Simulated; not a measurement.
The strontium ion Sr2+, configuration [Ar] 3d8 4s2 4p6 4f2 (not the ground configuration).

Method: scalar-relativistic Kohn-Sham, TASK exchange with Perdew-Wang LDA correlation, spin-polarised, spherical densities, finite nucleus; open shells are filled with parallel spins first (spin-orbit coupling, left out, can overturn this in heavy ions); meta-GGA in the generalised Kohn-Sham scheme; Fermi nuclear charge, rms radius 4.224 fm; computed with a radial shooting solver on a logarithmic mesh with Libxc functionals.

Energy parts (eV):
| part | energy |
|---|---|
| total | -86162.149 |
| kinetic | 88353.987 |
| electron-nucleus | -205445.305 |
| Hartree | 33686.464 |
| exchange-correlation | -2757.296 |

Orbitals (lengths in bohr, moments of r in powers of bohr):
orbital  occ.  eigenvalue (eV)     <r^2>
1s down     1        -16055.85  0.002073
1s up       1        -16055.84  0.002073
2s up       1        -2261.071   0.03517
2s down     1        -2256.720   0.03510
2p up       3        -2016.985   0.02774
2p down     3        -2013.772   0.02766
3s up       1        -412.2615    0.2679
3s down     1        -407.4185    0.2690
3p up       3        -332.5877    0.2753
3p down     3        -327.5113    0.2771
3d up       5        -202.0789    0.2691
3d down     3        -195.9987    0.2738
4s up       1         -81.7254     1.731
4s down     1         -80.7506     1.758
4p up       3         -59.6840     2.079
4p down     3         -58.9281     2.108
4f up       2          -6.6965     26.68

The highest occupied level is 4f up at -6.696 eV. Summed over all electrons, <r^2> = 74.01 bohr^2, which gives a Langevin (diamagnetic) susceptibility term of -58.6 x 10^-6 cm^3/mol. The density falls to 0.001 e/bohr^3 at r = 5.53 bohr. The spin density at the nucleus is -0.738 e/bohr^3 (1s -0.027, 2s -7.214, 3s 3.963, 4s 2.541). The electron density at the nucleus is 6.207e+04 e/bohr^3 (large components only). Spin moment in Bohr magnetons: 4.

Cost: the calculation behind this took 0.2 s on one thread (processor not recorded).
